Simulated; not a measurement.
Polarisabilities and homonuclear dispersion coefficients (atomic units). Code: a radial shooting solver on a logarithmic mesh with Libxc functionals. Model: scalar-relativistic Kohn-Sham, LB94 model potential, spin-polarised, spherical densities, finite nucleus; open shells are filled with parallel spins first (spin-orbit coupling, left out, can overturn this in heavy ions); Fermi nuclear charge, rms radius of each element as measured or else 0.836 A^(1/3) + 0.57 fm. Response by self-consistent Sternheimer equations with the Hartree and adiabatic LDA kernel, the relativistic mass of each level held fixed and spin-orbit coupling left out. For heavy and open-shell atoms this level of theory can miss by tens of per cent. "Uncoupled" leaves out the induced potential. Quadrupole and octupole values are given only where no p, d or f shell is open.

| species | configuration | alpha1 (bohr^3) | alpha1, uncoupled | alpha2 (bohr^5) | alpha3 (bohr^7) | C6 | C8 | recommended alpha1 |
|---|---|---|---|---|---|---|---|---|
| Be+ | [He] 2s1 | 22.41 | 26.69 | 61.28 | 517.4 | 58.09 | 1197 | - |
| Xe | [Xe] | 27.03 | 45.05 | 201.9 | 3152 | 284.1 | 11210 | 27.32 +/- 0.2 |
| F | [He] 2s2 2p5 | 3.543 | 4.174 | - | - | 9.256 | - | 3.74 +/- 0.08 |
| Cu | [Ar] 3d10 4s1 | 29.20 | 42.96 | 208.4 | 2738 | 162.5 | 6158 | 46.5 +/- 0.5 |
| Hg3+ | [Xe] 4f14 5d9 | 5.568 | 8.966 | - | - | 32.65 | - | - |
| Fr | [Rn] 7s1 | 190.0 | 237.7 | 5777 | 139200 | 2651 | 368000 | 317.8 +/- 2.4 |
| Nd | [Xe] 4f4 6s2 | 149.9 | 275.8 | - | - | 2257 | - | 208 +/- 20 |

Recommended values: Schwerdtfeger and Nagle, table of static dipole polarisabilities (2023 update), measured or computed.

Time and hardware: 7 timed runs behind this took 0.15 to 2.3 s of wall time each (median 1.5 s), on one thread (processor not recorded).
